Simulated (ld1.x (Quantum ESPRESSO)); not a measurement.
## LDA (PZ) ultrasoft dataset for Pr (Z = 59), scalar-relativistic all-electron reference.

Pr (Z = 59), ultrasoft, made with ld1.x (Quantum ESPRESSO) 7.5 (LDA (PZ), scalar-relativistic). Core [Kr] 4d10, reference 4f3 5s2 5p6 5d0 6s2 6p0. Waves: 5s (bound): rcut 1.95, rcutus 2.40 bohr; 6s (bound): rcut 1.95, rcutus 2.40 bohr; 5p (bound): rcut 2.45, rcutus 3.25 bohr; 6p (bound, empty): rcut 2.45, rcutus 3.25 bohr; 5d (bound, empty): rcut 3.65, rcutus 4.50 bohr; 5d channel at 0.15 Ry: rcut 3.65, rcutus 4.50 bohr; 4f (bound): rcut 1.35, rcutus 1.60 bohr; 4f channel at 4.6 Ry: rcut 1.35, rcutus 1.60 bohr. Local part: all-electron potential smoothed inside 1.75 bohr (lloc = -1). Core correction: a·sin(br)/r model core, default radius (core density twice the valence density). Augmentation charge: built from norm-conserving waves at rcut, not smoothed further.

All-electron outer shells of the reference configuration (LDA (PZ), scalar-relativistic, ld1.x):

| shell | level (eV) | outermost node (bohr) | outermost maximum (bohr) |
| --- | --- | --- | --- |
| 4p | -214.74 | 0.32 | 0.60 |
| 4d | -110.40 | 0.30 | 0.64 |
| 5s | -39.13 | 0.74 | 1.35 |
| 5p | -21.54 | 0.79 | 1.53 |
| 6s | -3.59 | 1.81 | 3.80 |
| 5d | -2.16 | 0.91 | 2.30 |
| 4f | -1.43 | – | 0.69 |
| 6p | -1.29 | 2.18 | 5.13 |

Question: Does the generator finish with these settings?

Answer: No. ld1.x (Quantum ESPRESSO) 7.5 stopped with "chargeps: negative rho": the spherical valence density built from the smooth waves and the augmentation charge turned negative at some radius.

Run time: the calculation behind this lasted 0.65 s of wall time on one thread (processor not recorded).
